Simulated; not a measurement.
Saddle point of CH5ClMgO, singlet (CH₃ClMgO ([CH3][O][Mg][Cl]) + H₂ → MgHCl ([MgH][Cl]) + CH₄O ([CH3][OH]) (still joined by a long Mg–O bond); bonds formed: Mg1–H6, O2–H5; bonds broken: H5–H6; bonds weakened to dative contacts: Mg1–O2), PBE0-D4/def2-TZVP structure:

Mg1  (-0.972, 0.107, 1.515)
O2  (0.064, -0.012, -0.067)
C3  (0.511, 0.069, -1.394)
Cl4  (-2.849, 0.737, 2.445)
H5  (0.684, -0.485, 0.870)
H6  (0.679, -0.701, 1.901)
H7  (0.686, -0.929, -1.807)
H8  (1.440, 0.645, -1.456)
H9  (-0.243, 0.568, -2.008)
(Å)

Energies are electronic, without zero-point energy. Barriers and step energies count from the start structure reached by relaxing down the imaginary mode; all methods use the PBE0-D4 structures, on which another method's saddle can fall below an end. Basis: def2-TZVPP, with def2-QZVPP for the basis limit; cores frozen in the correlated methods. The outer core shell of Li, Na, Mg and K is correlated. The def2 sets are not built for correlating such inner shells, so the correlated values are less sure here. B3LYP uses VWN-RPA correlation. Extrapolation: Hartree–Fock as exp(−7.88 √X), correlation as X^−2.97.

```tsv
method	barrier (eV)	step energy (eV)
SPW92	0.224	-0.034
PBE-D4	0.466	0.073
BLYP-D4	?	0.125
r2SCAN-D4	0.542	0.108
B97M-V	0.513	-0.167
PBE0-D4	0.546	0.009
B3LYP-D4	?	0.066
r2SCAN0-D4	0.603	0.048
BHLYP-D4	0.730	-0.014
CAM-B3LYP-D4	0.629	0.023
wB97X-V	0.664	0.014
wB97M-V	0.664	0.008
B2PLYP	0.675	0.112
PBE-QIDH	0.640	0.046
RPA on PBE	?	0.016
HF	0.982	-0.095
MP2	0.702	0.153
CCSD	0.739	0.021
CCSD(T)	0.690	0.042
```

Fill in the withheld barriers. (To be estimated.)

Computed: B3LYP-D4 0.634; RPA on PBE 0.663; BLYP-D4 0.586 eV. Each is the energy of the saddle less that of the start structure, by the same method.

For comparison, the barrier by CCSD(T) at an estimated basis limit (MP2 extrapolated from triple and quadruple zeta, plus CCSD(T) − MP2 in triple zeta) is 0.722 eV.

No T1 diagnostic of these runs exceeds 0.011.

Labels in which every atom is bracketed show which atoms are joined, not bond orders.

For scale, one of the runs: CCSD(T)/def2-TZVPP, 206 basis functions, launched by `dft run in.yaml --threads 4 --pin off --events-out ev --progress --plain --max-ram 9574MiB`. The run took 50 s on 4 CPU threads of an Intel Xeon Platinum 8259CL (shared host), with 3 GiB of host memory at its peak.
